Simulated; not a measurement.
Calculated with an electronic-structure code (gas phase, PBE0-D4/def2-TZVP geometries, no zero-point term in ΔE). CCSD(T)/CBS adds triple-zeta CCSD(T) − MP2 to the extrapolated MP2 energy (def2 sets, frozen cores). This one scheme is used for every species. DFT in def2-TZVPP. Each species was taken in one conformer, which may not be the lowest.

`O=C[SiH2]Cl` + `CN[SiH2]F` → `CN([SiH2]F)[SiH2]Cl` + `C=O`  (ligand exchange at the Si–C bond)

```csv
level,ΔE (kJ/mol)
r2SCAN-D4,-80.0
r2SCAN,-77.8
SCS-MP2/def2-TZVPP,-91.1
CCSD(T)/def2-TZVPP,-88.4
```

What does CCSD(T)/CBS give? (Estimate.)

The program gave: -86.7 kJ/mol. The listed levels differ from it by 6.7, 8.9, -4.4, -1.7 kJ/mol.

Largest T1 diagnostic among the species: 0.015.

The D4 term adds −11.8 kJ/mol with B3LYP and −6.8 kJ/mol with PBE0; it sums over pairs of atoms, weighted by their polarisabilities, and B3LYP, whose exchange is more repulsive, gets the larger term. From PBE to PBE0 (25 % exact exchange), in def2-TZVPP and without D4, ΔE moves by −7.7 kJ/mol. In def2-TZVPP, CCSD(T) changes the Hartree–Fock value by −4.0 kJ/mol (the triples alone add −0.6 kJ/mol) and MP2 changes it by −9.8 kJ/mol.

B3LYP here is the variant with VWN-RPA as its local correlation; programs differ in this.

CCSD(T)/CBS has its own doubt, a few kJ/mol and more with outer-core shells, so smaller differences from it don't rank the levels.

Wall times of runs on species here (4 to 13 atoms): PBE0-D4/def2-TZVPP single point (4 runs), 0.35 to 7 s each on 2 threads, plus one NVIDIA H100 GPU for one of the runs; PBE0-D4/def2-TZVP vibrational analysis (3 runs), 4 s to 3.2 min each on 2 threads. They ran on AMD EPYC 7R13 or Arm Neoverse V2 (where recorded). Some hosts and some GPUs were shared, and the program was a development build.
